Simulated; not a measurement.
Reactions of C2H7B2F (`CBB(C)F`).

Gas-phase electronic energies from the program, PBE0-D4/def2-TZVP geometries. CCSD(T)/CBS is the MP2 limit (def2-TZVPP, def2-QZVPP) plus CCSD(T) − MP2 in def2-TZVPP, frozen cores. This one scheme is used for every species. Functionals use def2-TZVPP. B3LYP here is the variant with VWN-RPA as its local correlation; programs differ in this. One conformer a species, not always the lowest.

```tsv
reaction	CCSD(T)/CBS(def2) (kcal/mol)
`CBB(C)F` + H₂ → `CBF` + `BC`	?
`CBB(C)F` + SiH₄ → `CBB(C)[SiH3]` + H–F	33.7
`CBB(C)F` + `[SiH3]BN[SiH3]` → `CN([SiH3])B[SiH3]` + `CBBF`	20.7
`CBB(C)F` + `BBC=C` → `C=CBB(C)F` + `BBC`	-0.5
`CBB(C)F` + `B1N[SiH2]1` → `CN1B[SiH2]1` + `CBBF`	17.8
`CBB(C)F` + `N[SiH3]` → `CBN[SiH3]` + `CBF`	?
```

Problem. Fill in the missing values. (Best estimate.)

Solution. The calculation gave: `CBB(C)F` + H₂ → `CBF` + `BC`: -10.8 kcal/mol; `CBB(C)F` + `N[SiH3]` → `CBN[SiH3]` + `CBF`: -39.4 kcal/mol.

Largest T1 diagnostic: 0.014, for `B1N[SiH2]1`.

Wall times of runs on species here: PBE0-D4/def2-TZVP vibrational analysis (12 runs), 0.15 s to 2.7 min each. They ran on 2 to 4 threads of various AMD EPYC and Arm Neoverse processors (where recorded). Some shared hosts; development build.
